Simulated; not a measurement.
Results of a calculation; reference values are marked as such.
Zr4+, configuration [Ar] 3d10 4s1.5 4p6 5s0.5 (fractional occupations, a model configuration). Level of theory: scalar-relativistic Kohn-Sham, LDA (Slater exchange, Perdew-Wang correlation), spin-polarised, spherical densities, point nucleus; open shells are filled with parallel spins first (spin-orbit coupling, left out, can overturn this in heavy ions) (a radial shooting solver on a logarithmic mesh with Libxc functionals).

Unscreened Slater integrals over Kohn-Sham orbitals (eV). They are taken over the spin-up orbitals. Empty in this configuration: 4d.

| integral | value |
|---|---|
| F0(5s,5s) | 9.2024 |
| F0(5s,4p) | 11.247 |
| G1(5s,4p) | 1.0571 |
| F0(5s,4s) | 11.415 |
| G0(5s,4s) | 0.70364 |
| F0(5s,3d) | 12.486 |
| G2(5s,3d) | 0.42072 |
| F0(5s,4d) | 10.727 |
| G2(5s,4d) | 2.2086 |
| F0(4p,4p) | 18.828 |
| F2(4p,4p) | 9.9543 |
| F0(4p,4s) | 19.705 |
| G1(4p,4s) | 13.389 |
| F0(4p,3d) | 24.313 |
| F2(4p,3d) | 5.6816 |
| G1(4p,3d) | 1.8686 |
| G3(4p,3d) | 1.7928 |
| F0(4p,4d) | 16.356 |
| F2(4p,4d) | 8.1520 |
| G1(4p,4d) | 10.147 |
| G3(4p,4d) | 6.2370 |
| F0(4s,4s) | 20.742 |
| F0(4s,3d) | 26.367 |
| G2(4s,3d) | 2.2485 |
| F0(4s,4d) | 16.895 |
| G2(4s,4d) | 7.3049 |
| F0(3d,3d) | 54.921 |
| F2(3d,3d) | 26.866 |
| F4(3d,3d) | 17.026 |
| F0(3d,4d) | 19.662 |
| F2(3d,4d) | 3.6690 |
| F4(3d,4d) | 1.6001 |
| G0(3d,4d) | 1.2433 |
| G2(3d,4d) | 1.3779 |
| G4(3d,4d) | 1.0311 |
| F0(4d,4d) | 14.700 |
| F2(4d,4d) | 7.5550 |
| F4(4d,4d) | 5.0002 |

Time and hardware: the calculation behind this needed 0.2 s (wall time) on one thread (processor not recorded).
